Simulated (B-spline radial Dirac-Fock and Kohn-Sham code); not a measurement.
**Anomalous scattering factors of Og, 508.2 eV to 6.005 keV**

These are calculated numbers from a radial finite-basis atomic code; the model is the dispersion relation over Dirac-Hartree-Slater subshell photoionisation cross sections, with the Kissel-Pratt high-energy constant (isolated atom, no bound-bound lines or fine structure). The forward scattering factor is f₀ + f′ + i f″.

The run's input, task.json:

```json
{"items": [{
  "Z": 118,
  "q": 0,
  "cfg": [[1, 0, 2], [2, 0, 2], [2, 1, 6], [3, 0, 2], [3, 1, 6], [3, 2, 10], [4, 0, 2], [4, 1, 6], [4, 2, 10], [4, 3, 14], [5, 0, 2], [5, 1, 6], [5, 2, 10], [5, 3, 14], [6, 0, 2], [6, 1, 6], [6, 2, 10], [7, 0, 2], [7, 1, 6]],
  "A": 295,
  "rrms": 6.1352,
  "do": "dispersion",
  "hv": [508.2, 589.3, 597.5, 654.8, 845.4, 864.1, 1000.0, 1253.6, 1486.9, 1852.0, 1872.0, 2000.0, 2274.0, 2984.4, 3376.0, 4000.0, 4082.0, 4226.0, 4510.9, 5243.0, 5414.7, 6000.0, 6005.0, 6403.9, 6718.0, 6735.0, 6930.3, 6991.0, 8047.8, 9251.7, 9552.0, 12000.0, 12620.0, 15000.0, 17479.3, 22162.9, 24209.8, 30000.0, 31910.0, 35420.0, 40000.0, 43280.0, 67510.0, 76000.0]
}]}
```

Run with: `python xray2_run.py task.json out`

Edges near this range: M4 7737.1 eV, M5 7159.6 eV, N1 3755.0 eV, N2 3503.4 eV, N3 2441.7 eV, N4 2031.9 eV, N5 1871.0 eV, N6 1334.6 eV, N7 1286.1 eV, O1 1046.9 eV, O2 927.8 eV, O3 610.0 eV, O4 431.2 eV, O5 387.9 eV.

| hν (eV) | λ (Å) | f′ (e) | f″ (e) |
| --- | --- | --- | --- |
| 508.2 | 24.40 | -74.729 | 7.815 |
| 589.3 | 21.04 | -76.249 | 9.651 |
| 597.5 | 20.75 | ? | ? |
| 654.8 | 18.93 | -76.221 | 12.152 |
| 845.4 | 14.67 | -76.811 | 14.002 |
| 864.1 | 14.35 | -77.057 | 14.087 |
| 1000 | 12.40 | -79.957 | 14.869 |
| 1253.6 | 9.890 | -110.158 | 14.434 |
| 1486.9 | 8.338 | -52.007 | 64.982 |
| 1852 | 6.695 | -46.481 | 47.411 |
| 1872 | 6.623 | -51.690 | 47.598 |
| 2000 | 6.199 | -40.586 | 49.668 |
| 2274 | 5.452 | -31.307 | 46.614 |
| 2984.4 | 4.154 | -20.879 | 35.995 |
| 3376 | 3.673 | -18.646 | 30.788 |
| 4000 | 3.100 | -16.989 | 25.265 |
| 4082 | 3.037 | -16.845 | 24.596 |
| 4226 | 2.934 | -16.667 | 23.486 |
| 4510.9 | 2.749 | -16.526 | 21.517 |
| 5243 | 2.365 | -17.044 | 17.529 |
| 5414.7 | 2.290 | -17.323 | 16.766 |
| 6000 | 2.066 | -18.801 | 14.527 |
| 6005 | 2.065 | -18.818 | 14.510 |

**Question.** What are f′ and f″ at 597.5 eV?

**Answer.** f′ = -76.524 and f″ = 9.805 electrons. By the optical theorem f″ corresponds to a photoabsorption cross section 2 rₑ λ f″ = 1.15e+06 b.
